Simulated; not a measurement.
A structure relaxed at PBE0-D4/def2-TZVP, charge 0, multiplicity 1:

| atom | x (Å) | y (Å) | z (Å) |
| --- | --- | --- | --- |
| Si1 | -0.591 | -0.916 | -1.165 |
| As2 | -1.123 | 0.046 | 0.964 |
| C3 | 0.281 | 1.439 | 0.932 |
| C4 | 0.743 | 0.393 | 1.521 |
| H5 | -1.731 | -1.715 | -1.698 |
| H6 | 0.595 | -1.809 | -1.042 |
| H7 | -0.265 | 0.156 | -2.146 |
| H8 | 0.496 | 2.448 | 0.616 |
| H9 | 1.596 | -0.042 | 2.017 |

Task: Give its formula and SMILES.

Result: C2H5AsSi, `[SiH3][As]1C=C1`.

Task: Point group (tolerance 0.08 Å, 0.16 Å for H)?

Result: Cs.

Task: Summarise the bond lengths by kind.

Result: 1 × As–Si 2.396 Å; 3 × H–Si 1.489 to 1.490 Å; 2 × As–C 1.978 Å; 1 × C–C 1.286 Å; 2 × C–H 1.079 Å.

Computed with an electronic-structure code.

Wall-clock times of runs on this molecule (9 atoms): PBE0-D4/def2-TZVP relaxation, 19 s; PBE0-D4/def2-TZVP vibrational analysis, 2 min. They ran on 4 threads (processor not recorded). The program was a development build.
